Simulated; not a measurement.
The gradient vanishes at this geometry of H2N (charge +1) (point group C2v).

```xyz
3

N     -0.0028     0.1489     0.0041
H     -1.0267    -0.0934     0.0043
H      1.0294    -0.0554    -0.0084
```
Charge +1, spin multiplicity 3.

A frequency calculation with PBE/cc-pVDZ, unrestricted as run follows. What does it show?

Minimum. Modes (cm⁻¹): 619, 3118, 3392. No other multiplicity that converged ends lower. At this point <S²> = 2.01.
